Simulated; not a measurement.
Input for Cu(en)2 (C4H16CuN4), SMILES C1C[NH2]->[Cu+2]2(<-[NH2]1)<-[NH2]CC[NH2]->2 (connectivity only; charge and spin as stated), charge +2, multiplicity 2, PBE/def2-SVPD. Geometry: r2SCAN-D4/def2-SVP. The multiplicity is an assumed one; no other spin state was optimised. The isomer is the one that the SMILES or the coordinates give; other isomers of the formula were not compared. Other conformers were not sampled.

Input:
```yaml
crystal:
  periodic: [false, false, false]
  atoms:
    - {symbol: Cu, position_ang: [0.00000000, -0.00000000, -0.00000000]}
    - {symbol: C, position_ang: [2.78898308, -0.67210886, 0.34718471]}
    - {symbol: C, position_ang: [2.78898308, 0.67210886, -0.34718471]}
    - {symbol: N, position_ang: [1.52101749, 1.37164635, 0.00902404]}
    - {symbol: N, position_ang: [1.52101748, -1.37164635, -0.00902404]}
    - {symbol: H, position_ang: [3.67045377, -1.26913776, 0.06285884]}
    - {symbol: H, position_ang: [2.81363851, -0.55126696, 1.44255738]}
    - {symbol: H, position_ang: [3.67045376, 1.26913776, -0.06285884]}
    - {symbol: H, position_ang: [2.81363851, 0.55126696, -1.44255739]}
    - {symbol: H, position_ang: [1.60126621, 1.77022441, 0.95365311]}
    - {symbol: H, position_ang: [1.37534925, 2.17830277, -0.60814115]}
    - {symbol: H, position_ang: [1.60126620, -1.77022440, -0.95365311]}
    - {symbol: H, position_ang: [1.37534925, -2.17830278, 0.60814115]}
    - {symbol: C, position_ang: [-2.78898308, -0.67210886, -0.34718471]}
    - {symbol: C, position_ang: [-2.78898308, 0.67210886, 0.34718471]}
    - {symbol: N, position_ang: [-1.52101748, 1.37164635, -0.00902404]}
    - {symbol: N, position_ang: [-1.52101749, -1.37164635, 0.00902404]}
    - {symbol: H, position_ang: [-3.67045376, -1.26913776, -0.06285884]}
    - {symbol: H, position_ang: [-2.81363851, -0.55126696, -1.44255738]}
    - {symbol: H, position_ang: [-3.67045377, 1.26913776, 0.06285884]}
    - {symbol: H, position_ang: [-2.81363851, 0.55126696, 1.44255739]}
    - {symbol: H, position_ang: [-1.60126620, 1.77022440, -0.95365312]}
    - {symbol: H, position_ang: [-1.37534925, 2.17830278, 0.60814115]}
    - {symbol: H, position_ang: [-1.60126621, -1.77022440, 0.95365312]}
    - {symbol: H, position_ang: [-1.37534925, -2.17830277, -0.60814115]}
basis:
  gaussian:
    orbitals: def2-SVPD
hamiltonian:
  xc: {name: PBE}
total_charge: 2
magnetization: {spin_polarized: true, initial_magnetization: 1}
```

It prints:

```
WARN dft: RAYON_NUM_THREADS=2 ignored (pool sized by the plan → 2); use --threads N
Functional definition: PBE
integrals: 0.52 GiB planned
2800 factors; their error is unknown
mean field: 3.57 GiB planned
mean field evaluation 1: about -54917.5000 eV, gradient 1.1e2 eV
mean field evaluation 2: about -53741.4834 eV, gradient 3.7e2 eV
mean field evaluation 4: about -54952.0835 eV, gradient 5.7e1 eV
mean field evaluation 8: about -54964.2813 eV, gradient 4.2e-1 eV
mean field evaluation 16: about -54964.1096 eV, gradient 5.1e-3 eV
mean field -54964.10959361 eV, -2019.8937715536 hartree, gradient 9.4e-6 eV, S^2 0.751307; 0 other end points of the search recorded, 0 dependent functions left out
reference -54964.10966513 eV, -2019.8937741821 hartree; 48, 47 occupied and 274, 275 virtual orbitals, 2800 factors
Total energy: -54964.10966513 eV, -2019.8937741821 hartree
```

The calculation finished and met its thresholds.
